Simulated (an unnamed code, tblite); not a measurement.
Cost and result up the ladder for Cu(PH3)(SeMe) (CH₆CuPSe) (10 atoms). Total charge 0; singlet. Geometry: r2SCAN-D4/def2-SVP.

```tsv
atom	x (Å)	y (Å)	z (Å)
Cu1	0.1235	-0.3569	-0.7789
P2	1.3397	1.0720	-1.8510
H3	0.9014	2.4151	-2.0260
H4	1.6535	0.8078	-3.2127
H5	2.6613	1.3816	-1.4211
Se6	-1.1439	-1.8896	0.2615
C7	-1.3457	-0.9739	2.0045
H8	-0.3721	-0.8197	2.4891
H9	-1.9574	-1.6263	2.6436
H10	-1.8603	-0.0101	1.8909
```

The unnamed code on 4 threads of Intel Xeon Platinum 8259CL on a shared host; xTB runs through tblite. Times are rough, summed over both states, and most runs start from the orbitals of an earlier one. PBE-QIDH/def2-TZVP serves as the yardstick here, not as an exact answer. Differences are given only for rows in sets of like size (and for xTB, whose basis is part of the method), since another set adds its own error. The other state is a triplet at its own geometry, which has other bonds, so the gap mixes isomer and spin.

The 6-31G sets use Cartesian d functions. The xTB rows come from tblite. LC-ωPBE has ω = 0.4 bohr⁻¹. B3LYP takes the VWN-RPA correlation. Correlated methods freeze 24 core orbitals; core or outer-core shells of Se are correlated, in sets that lack core-valence functions.

Second-order perturbation terms are unreliable where d shells bring near-degenerate states, and here PBE-QIDH/def2-TZVP lies more than 0.4 eV from the median of the functionals without such a term.

Correlated methods converge slowly with the basis.

xTB has no spin-polarisation term.

```csv
level,functions,wall time,triplet − singlet (eV),difference from PBE-QIDH/def2-TZVP (eV),remarks
GFN1-xTB,43,–,2.65,-0.09,–
GFN2-xTB,37,–,1.89,-0.85,–
HF/6-31G,92,4.1 s,-0.48,–,–
B3LYP-D4/6-31G,92,5.9 s,0.83,–,–
PBE-D4/def2-TZVP,197,6.4 s,1.86,-0.88,–
RPA@PBE/def2-TZVP,197,11 s,1.86,-0.89,–
r2SCAN-D4/def2-TZVP,197,13 s,1.76,-0.98,–
PBE0-D4/def2-TZVP (with forces),197,15 s,2.06,-0.68,–
LC-ωPBE/def2-TZVP,197,16 s,2.18,-0.56,–
PBE-QIDH/def2-TZVP,197,25 s,2.74,0.00,test for broken spin undecided (singlet)
r2SCAN0-D4/def2-TZVP,197,32 s,1.94,-0.80,–
```
